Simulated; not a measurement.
Yb IV, configuration [Xe] 4f13. Calculated with a radial shooting solver on a logarithmic mesh with Libxc functionals: Dirac Kohn-Sham, LDA (Slater exchange, Perdew-Wang correlation), spin-unpolarised, spherical densities, point nucleus; open shells are shared between the two j in proportion to 2j + 1.

Normalised radial functions P(r) = r R(r) (large component), r in bohr:

r	5s1/2	5p3/2
0.001982	0.0899	0.0030
0.002665	0.1096	0.0051
0.003555	0.1302	0.0087
0.004741	0.1505	0.0146
0.006374	0.1672	0.0243
0.008502	0.1740	0.0394
0.01143	0.1628	0.0627
0.01524	0.1247	0.0951
0.02033	0.0520	0.1372
0.02734	-0.0579	0.1854
0.03646	-0.1787	0.2229
0.04902	-0.2661	0.2239
0.06538	-0.2441	0.1544
0.0872	-0.0684	-0.0017
0.1172	0.2168	-0.2088
0.1564	0.3934	-0.3273
0.2086	0.2389	-0.2144
0.2804	-0.2367	0.1443
0.374	-0.5741	0.4597
0.5028	-0.3218	0.3834
0.6707	0.3929	-0.1190
0.8945	0.9833	-0.6963
1.203	1.0379	-0.9669
1.604	0.6775	-0.8237
2.139	0.2848	-0.4784
2.876	0.0689	-0.1768
3.836	0.0091	-0.0397
5.158	0.0005	-0.0043
6.879	0.0000	-0.0002

5s1/2: eigenvalue -85.927 eV, 4 radial nodes at r = 0.0236, 0.0940, 0.245, 0.578 bohr, <r> = 1.19 bohr, 90 % of the charge inside 1.71 bohr. 5p3/2: eigenvalue -55.438 eV, 3 radial nodes at r = 0.0870, 0.252, 0.634 bohr, <r> = 1.42 bohr, 90 % of the charge inside 2.08 bohr.

The calculation behind this took 0.46 s of wall time on one thread of Intel Xeon Platinum 8259CL. The host was shared, so the time is rough.
